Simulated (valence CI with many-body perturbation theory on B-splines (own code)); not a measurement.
## Hyperfine factors and g values of Fm94+

Computed by configuration interaction combined with many-body perturbation theory (CI+MBPT): four valence electrons over a frozen Dirac-Fock core [He], radial functions for each j: 11 s, 11 p, 9 d, 7 f, 5 g, 2 h, 1 i, with the one-electron correlation potential Σ1 (screened to all orders), the two-electron term Σ2, the three-electron term Σ3, Breit, model QED; selected single and double excitations, second order for the rest (own B-spline code, finite nucleus).

No measured spectrum was set against this ion. As an estimate, large intervals hold to a few tenths of a per cent, small ones and those within an open d or f shell to about a per cent. Among the levels kept, up to 320 cm⁻¹ of a level comes from second order outside the variational space, and about a tenth of that is noise between levels of different J, which matters for small intervals.

A/g_I is the dipole constant over the nuclear g factor μ/I (μ in nuclear magnetons, uniformly magnetised nucleus), B/Q the quadrupole constant per barn. Both hold the static response of the core; the bare values leave it out. Large factors of s and p1/2 electrons are usually good to 5 to 10 %; those of open d and f shells near neutrality can be off by tens of per cent, and small factors of p3/2, d and f electrons come from cancelling terms and can be off by a factor of two or in sign, in half-filled shells by more. B is blank for J = 1/2, where it vanishes, and for nearly pure S terms. Energies count from the lowest level. Levels with J = 0 are left out.

Levels are named by their leading jj configuration (3d3/2^4 stands for four electrons in 3d with j = 3/2), which in mixed levels can hold well under half, so a name can repeat and another be missing. Letters in brackets count levels of one name in rising energy.

```
                     Level  E (eV)      g  A/g_I (MHz)  A/g_I bare  B/Q (MHz/b)  B/Q bare
    (2s^2 2p1/2 2p3/2) J=1    6079  1.441     -7790000    -7710000      2420000   2430000
    (2s^2 2p1/2 2p3/2) J=2    6093  1.092     1.24e+07    1.24e+07      4730000   4740000
    (2s 2p1/2^2 2p3/2) J=2    6587  1.434     3.07e+07    3.05e+07      4770000   4780000
    (2s 2p1/2^2 2p3/2) J=1    6724  1.100    -2.63e+07   -2.59e+07      2570000   2570000
        (2s^2 2p3/2^2) J=2   12244  1.263      2310000     2350000       112000    112000
(2s 2p1/2 2p3/2^2) J=2 [a]   12636  1.518     2.04e+07    2.02e+07       347000    347000
    (2s 2p1/2 2p3/2^2) J=3   12680  1.254     2.81e+07    2.79e+07       -10300    -10400
(2s 2p1/2 2p3/2^2) J=1 [a]   12832  1.280    -3.43e+07   -3.39e+07      -966000   -967000
(2s 2p1/2 2p3/2^2) J=2 [b]   12834  1.007     -2970000    -2790000      -243000   -244000
(2s 2p1/2 2p3/2^2) J=1 [b]   12842  1.234     7.75e+07    7.69e+07       680000    681000
     (2p1/2^2 2p3/2^2) J=2   13371  1.268      2170000     2280000       109000    109000
          (2s 2p3/2^3) J=2   18897  1.415     3.10e+07    3.08e+07     -4910000  -4920000
          (2s 2p3/2^3) J=1   19033  1.113    -2.65e+07   -2.62e+07     -2290000  -2290000
       (2p1/2 2p3/2^3) J=1   19498  1.442     -7980000    -7820000     -2420000  -2430000
       (2p1/2 2p3/2^3) J=2   19512  1.087     1.24e+07    1.24e+07     -4960000  -4960000
       (2s^2 2p1/2 3s) J=1   22068  1.261     3.84e+07    3.82e+07       -22700    -22800
    (2s^2 2p1/2 3p1/2) J=1   22206  0.593     2.80e+07    2.80e+07        -5230     -5230
       (2s 2p1/2^2 3s) J=1   22544  1.943     7.53e+07    7.46e+07         4730      4730
    (2s 2p1/2^2 3p1/2) J=1   22701  1.275     6.49e+07    6.44e+07        -8940     -8940
    (2s^2 2p1/2 3p3/2) J=2   24040  1.119     1.12e+07    1.12e+07      1560000   1560000
    (2s^2 2p1/2 3p3/2) J=1   24043  1.489     -9790000    -9740000       788000    789000
    (2s^2 2p1/2 3d3/2) J=2   24134  0.717     1.10e+07    1.10e+07       306000    307000
    (2s^2 2p1/2 3d3/2) J=1   24163  0.821    -1.02e+07   -1.02e+07       149000    149000
    (2s 2p1/2^2 3p3/2) J=2   24516  1.438     2.57e+07    2.54e+07      1430000   1430000
    (2s 2p1/2^2 3p3/2) J=1   24533  1.147    -2.83e+07   -2.80e+07       795000    796000
    (2s^2 2p1/2 3d5/2) J=3   24562  1.071      7260000     7250000       288000    289000
    (2s^2 2p1/2 3d5/2) J=2   24565  1.296     -2900000    -2920000       379000    380000
    (2s 2p1/2^2 3d3/2) J=1   24618  0.480    -2.87e+07   -2.85e+07       145000    146000
    (2s 2p1/2^2 3d3/2) J=2   24622  1.063     2.95e+07    2.92e+07       286000    287000
    (2s 2p1/2^2 3d5/2) J=3   25032  1.298     1.96e+07    1.94e+07       281000    282000
    (2s 2p1/2^2 3d5/2) J=2   25054  1.042    -1.93e+07   -1.91e+07       226000    228000
```

Run time: the calculation behind this needed 3.1 min on one thread of Arm Neoverse V1. The host was shared with other jobs, which can slow a run.
